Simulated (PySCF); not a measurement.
Several molecules and their computed UV-vis stick spectra, shuffled. Theory: PySCF, TDDFT CAM-B3LYP/def2-SVPD, vertical, gas phase, core orbitals frozen in the response, def2 core potentials past Kr. Geometries: PBE0-D3(BJ)/def2-SVP; one conformer of each isolated species. Triplets are in the Tamm–Dancoff approximation. Atoms past krypton carry core potentials; spin–orbit coupling is left out.

A. `[O+]#[C-]->[Ru]([Cl])([Cl])(<-[C-]#[O+])(<-[C-]#[O+])<-[C-]#[O+]`
B. `[H][In]([H])([H])<-[S]1CCCC1`
C. `F[SiH2]OC=O`

Lowest singlet levels (six at most, fewer where fewer were computed) with oscillator strengths:

1. 5.86 eV (f 0.001); 6.05 eV (f 0.002); 6.15 eV (f 0.001); 6.60 eV (f 0.207); 7.00 eV (f 0.103); 7.05 eV (f 0.086); T1 5.41 eV
2. 3.57 eV (f 0.000 summed over 2 states); 3.92 eV (f 0.004 summed over 2 states); 4.39 eV (f 0.000); 4.40 eV (f 0.000); 4.50 eV (f 0.001 summed over 2 states); 5.03 eV (f 0.011 summed over 2 states); T1 3.11 eV
3. 5.81 eV (f 0.001); 8.08 eV (f 0.031); 8.33 eV (f 0.000); 8.54 eV (f 0.018); 8.63 eV (f 0.004); 8.68 eV (f 0.117); T1 5.26 eV

Question: Match each spectrum to its molecule.

Answer: 1 = B, 2 = A, 3 = C.
- A: S1 at 3.57 eV, HOMO-1/HOMO→LUMO+3 (≥87%); Löwdin shares by element: HOMO (one of a set within 0.03 eV) chlorine 70%, ruthenium 28%; LUMO carbon 48% (atoms not listed hold the other 52%); HOMO -8.91 and LUMO -1.73 eV; point group D4h, 5 of its 10 listed states under f = 0.0005.
- B: S1 at 5.86 eV, HOMO-2→LUMO+2 (56%), HOMO→LUMO+2 (16%), HOMO-1→LUMO+2 (10%); Löwdin shares by element: HOMO hydrogen 43% or more, indium 34%, sulfur 13%; LUMO indium 44%, sulfur 18%, hydrogen 12% or more (atoms not listed hold the other 27%); HOMO -8.69 and LUMO 0.53 eV.
- C: S1 at 5.81 eV, HOMO→LUMO (98%); S1 has the pattern of n→π* at C=O; HOMO -10.47 and LUMO 0.47 eV; point group Cs, 1 of its 6 listed states under f = 0.0005.
B and C have S1 within 0.06 eV of each other; their strongest listed levels stand at 6.60 eV (f 0.207) and 8.68 eV (f 0.117).

A slash joins orbitals within 0.01 eV of each other, whose weights are summed (≥ marks a lower bound).

Run times: 3 timed runs behind this (TDDFT CAM-B3LYP/def2-SVPD; inputs of 8 to 17 atoms) took 42 s to 9.7 min of wall time each, on one thread of Arm Neoverse V1 or Intel Xeon at 2.7 GHz. The hosts were shared with other jobs.
